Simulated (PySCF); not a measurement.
Excitations are Tamm–Dancoff values on a coarser integration grid. The basis has no diffuse functions, so Rydberg states are missing or too high.

# CH2NO (charge 1, multiplicity 1)

Method: PySCF 2.14.0 with B3LYP-D3(BJ)/def2-TZVP // M06-2X/def2-TZVP. In this run the bonds changed from the drawn structure [NH+]C=O.

| Quantity | Value |
|---|---|
| HOMO | -16.71 eV |
| LUMO | -10.22 eV |
| HOMO–LUMO gap | 6.49 eV |
| S1 excitation (TDA) | 4.78 eV |
| S1 oscillator strength | 0.003 |
| T1 excitation (TDA) | 3.43 eV |
| S1–T1 gap (TDA) | 1.34 eV |
| vertical ionisation energy (Delta-SCF) | 20.11 eV |
| total energy | -4595.73 eV |
| cost | roughly 40 core-seconds |

Bond lengths (Å): N1–C2 1.337, N1–O3 1.598, N1–H4 1.036, C2–O3 1.232, C2–H5 1.092. Angles (°): C2–N1–O3 48.6, C2–N1–H4 114.2, O3–N1–H4 107.0, N1–C2–O3 76.8, N1–C2–H5 145.9, O3–C2–H5 137.2, N1–O3–C2 54.5.
Charge +1, spin multiplicity 1.
